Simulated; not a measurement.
The numbers below are computed, except where a source is named.
The rutherfordium ion Rf3+, [Rn] 5f14 7s1. Code: a radial shooting solver on a logarithmic mesh with Libxc functionals. Model: non-relativistic Kohn-Sham, exchange-only B88, spin-polarised, spherical densities, point nucleus. Every spin shell is full or empty, so the densities are truly spherical. Functionals are evaluated on that one density, not self-consistently. Rank these exchange functionals by their error against the exact value of the orbitals, and give that value: LDA, B88, PBE, PBEsol, PW91, B86b, EV93, APBE, Tao-Mo, MVS.

Answer. Exact: -527.256 hartree. From best to worst, with 100 (|E| - |E exact|)/|E exact| (equal figures are ties): B86b 0.00, MVS +0.04, PW91 +0.06, B88 +0.07, APBE +0.21, PBE -0.31, EV93 -0.55, Tao-Mo -0.81, PBEsol -1.59, LDA -3.35.

The run behind this took 0.31 s of wall time on one thread (processor not recorded).
